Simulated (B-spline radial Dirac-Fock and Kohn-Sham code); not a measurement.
**Form factor and incoherent scattering function of Es³⁺**

System: einsteinium as Es³⁺ in the configuration [Rn] 5f10.

The computed values come from a radial finite-basis atomic code: Dirac-Fock orbitals of the configuration average with a finite nucleus. f₀ is the Fourier transform of the spherical electron density, S the Waller-Hartree incoherent function, and s = sin θ/λ.

| s (Å⁻¹) | f₀ | S |
| --- | --- | --- |
| 0 | 96.000 | 0.000 |
| 0.05 | 95.121 | 0.951 |
| 0.1 | 92.628 | 3.411 |
| 0.15 | 88.904 | 6.548 |
| 0.2 | 84.437 | 9.696 |
| 0.25 | 79.692 | 12.621 |
| 0.3 | 75.018 | 15.358 |
| 0.35 | 70.626 | 17.967 |
| 0.4 | 66.609 | 20.459 |
| 0.45 | 62.981 | 22.814 |
| 0.5 | 59.712 | 25.032 |
| 0.6 | 54.072 | 29.133 |
| 0.7 | 49.357 | 32.907 |
| 0.8 | 45.334 | 36.405 |
| 0.9 | 41.858 | 39.646 |
| 1 | 38.818 | 42.662 |
| 1.1 | 36.125 | 45.466 |
| 1.2 | 33.702 | 48.042 |
| 1.4 | 29.445 | 52.463 |
| 1.6 | 25.775 | 56.022 |
| 1.8 | 22.629 | 59.012 |
| 2 | 20.018 | 61.671 |
| 2.5 | 15.657 | 67.503 |
| 3 | 13.302 | 72.390 |
| 3.5 | 11.627 | 76.257 |
| 4 | 10.075 | 79.197 |
| 5 | 7.410 | 83.290 |
| 6 | 5.775 | 86.100 |

f₀ starts at the number of electrons, 96, and has fallen to half at s ≈ 0.73 Å⁻¹. The sum of ⟨r²⟩ over the electrons is 48.41 bohr².
